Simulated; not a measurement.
The first iterations of a band of BFH2 + BrH (6 atoms, charge 0, multiplicity 1).

The calculation used RKS B3LYP-D4/def2-SVP.

| Item | Value |
| --- | --- |
| movable images | 9 |
| climbing image | yes |
| spring | 5.0 eV/Å² |
| optimiser | quadratic models (default) |
| start path | through a guess of the saddle point |
| force threshold | 0.05 eV/Å |
| iteration limit | 60 |
| end points | relaxed |

Initial state:

```xyz
6
Properties=species:S:1:pos:R:3
B -0.029 -0.369 -0.118
H -0.073 -0.737 1.033
F 1.157 -0.308 -0.699
H -1.003 -0.132 -0.788
Br -0.130 2.557 1.018
H 0.337 2.073 2.279
```

Final state:

```xyz
6
Properties=species:S:1:pos:R:3
B -0.042 0.602 -0.547
H 0.285 -0.344 2.384
F 1.077 -0.065 -0.702
H -1.095 0.028 -0.534
Br 0.028 2.508 -0.356
H 0.004 0.356 2.480
```

| iteration | highest image above the first end (eV) | largest band force component (eV/Å) |
| --- | --- | --- |
| 1 | 1.905 | 4.598 |
| 2 | 0.949 | 2.183 |
| 3 | 0.663 | 1.302 |
| 4 | 0.587 | 1.041 |

Problem. Does the band converge within its limit, and where does its top end?

Solution. The run converged. It ended after 12 iterations with the highest image 0.649 eV above the first end. A vibrational analysis at the climbing image gives one clearly imaginary mode, 782i cm⁻¹: a first-order saddle point. The orbitals stay closed-shell, which can raise the energy where a bond breaks towards radicals; this wasn't checked here.

Time of the run: 5.1 min on 1 thread of Intel(R) Xeon(R) Platinum 8259CL CPU @ 2.50GHz (Skylake/Cascade Lake), on a shared host, peak memory 0.16 GiB.
